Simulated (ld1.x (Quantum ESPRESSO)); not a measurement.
caesium (Cs): PAW pseudisation with PBE, scalar-relativistic reference atom.

```
Element                 : Cs
Generator               : ld1.x (Quantum ESPRESSO) 7.5
Type                    : PAW
Functional              : PBE
Relativity              : scalar-relativistic
Frozen core             : [Kr] 4d10
Valence charge          : 9
Reference configuration : 5s2 5p6 5d1 6s0 6p0
Partial waves           : 5s (bound): rcut 2.40, rcutus 3.30 bohr; 6s (bound, empty): rcut 2.40, rcutus 3.30 bohr; 5p (bound): rcut 2.75, rcutus 2.85 bohr; 6p (bound, empty): rcut 2.75, rcutus 2.85 bohr; 5d (bound): rcut 2.75, rcutus 3.80 bohr; 5d channel at 0.95 Ry: rcut 2.75, rcutus 3.80 bohr
Local potential         : all-electron potential smoothed inside 2.15 bohr (lloc = -1)
Core correction         : a·sin(br)/r model core, default radius (core density twice the valence density)
Augmentation charge     : BESSEL, radius 2.70 bohr
```

(1) Is the overlap operator S = 1 + Σ q|β⟩⟨β| positive definite (Bessel basis up to 400 Ry)?

Answers

(1) No: its lowest eigenvalue is -0.236, in the d channel, so the generalised eigenproblem breaks down once the basis is large enough.

Its largest configuration-test error is +2.6 meV (5s2 5p6 5d0 6s1 6p0). Test run stopped at test 5 of 7 (negative rho).

The ghost test of this file was not conclusive. Its overlap operator is not positive definite in a basis up to 400 Ry (lowest eigenvalue s -0.0047, d -0.24), so the file is unfit for use: the generalised eigenproblem breaks down once the basis is large enough, and its test numbers describe a broken file.

The calculation behind this took 3.1 s of wall time on one thread (processor not recorded).
